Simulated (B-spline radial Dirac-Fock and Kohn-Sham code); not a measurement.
These are calculated numbers from a radial B-spline solver; the model is relaxed Dirac-Fock hole states (ΔSCF) with Breit and QED corrections and a finite nucleus. Free atoms and ions in their tabulated ground configurations, energies from the vacuum level.

**Question.** Order these levels by binding energy, lowest first.
A. S⁺ 3p
B. Pt²⁺ 5d
C. Fr 6p3/2
D. Sg²⁺ 6d
E. Cf⁺ 5f
F. Cs⁺ 5p3/2

**Answer.** E (13.78 eV), C (14.32 eV), A (21.32 eV), F (22.21 eV), D (23.97 eV), B (30.45 eV).

**Question.** Order these levels by binding energy, lowest first.
A. Mn²⁺ 1s
B. Rf⁺ 3p3/2
C. Rh 2p1/2
D. Nb⁴⁺ 2s
E. Pu 3p3/2
F. Cm 3s

**Answer.** D (2761.5 eV), C (3156.2 eV), E (4576.4 eV), B (6045.5 eV), F (6354.1 eV), A (6570.6 eV).
